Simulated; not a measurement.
Np15+, 78 electrons, occupied as [Xe] 4f14 5d10 (the NIST ground configuration). Method: scalar-relativistic Kohn-Sham, PBE, spin-polarised, spherical densities, point nucleus; computed with a radial shooting solver on a logarithmic mesh with Libxc functionals.

Normalised radial functions P(r) = r R(r), r in bohr:

r,4f,5s,6s
0.0006217,0.0000,0.1157,0.0637
0.0008225,0.0000,0.1387,0.0764
0.001088,0.0000,0.1650,0.0909
0.00144,0.0000,0.1942,0.1070
0.001905,0.0000,0.2251,0.1240
0.002521,0.0000,0.2557,0.1408
0.003336,0.0000,0.2820,0.1553
0.004413,0.0000,0.2981,0.1642
0.005839,0.0001,0.2953,0.1626
0.007788,0.0002,0.2608,0.1436
0.01031,0.0004,0.1844,0.1013
0.01363,0.0012,0.0574,0.0313
0.01804,0.0033,-0.1147,-0.0636
0.02387,0.0086,-0.3009,-0.1661
0.03158,0.0217,-0.4330,-0.2384
0.04179,0.0526,-0.4139,-0.2269
0.05529,0.1203,-0.1689,-0.0904
0.07316,0.2558,0.2543,0.1434
0.09758,0.5051,0.6068,0.3340
0.1291,0.8726,0.4955,0.2624
0.1708,1.3135,-0.1582,-0.1071
0.226,1.6792,-0.8257,-0.4565
0.2991,1.7726,-0.6960,-0.3183
0.3957,1.4991,0.3363,0.2999
0.5236,0.9804,1.3437,0.6906
0.6927,0.4725,1.4481,0.2327
0.9166,0.1557,0.8373,-0.7036
1.222,0.0299,0.2574,-1.1356
1.617,0.0031,0.0411,-0.7636
2.14,0.0001,0.0028,-0.2478
2.832,0.0000,0.0001,-0.0349
3.747,0.0000,0.0000,-0.0017

4f: eigenvalue -653.17 eV, 0 radial nodes, <r> = 0.346 bohr, 90 % of the charge inside 0.535 bohr. 5s: eigenvalue -575.88 eV, 4 radial nodes at r = 0.0151, 0.0623, 0.161, 0.366 bohr, <r> = 0.646 bohr, 90 % of the charge inside 0.908 bohr. 6s (empty): eigenvalue -265.68 eV, 5 radial nodes at r = 0.0151, 0.0621, 0.159, 0.349, 0.744 bohr, <r> = 1.23 bohr, 90 % of the charge inside 1.70 bohr.

Timing: the calculation behind this took 0.42 s of wall time on one thread (processor not recorded).
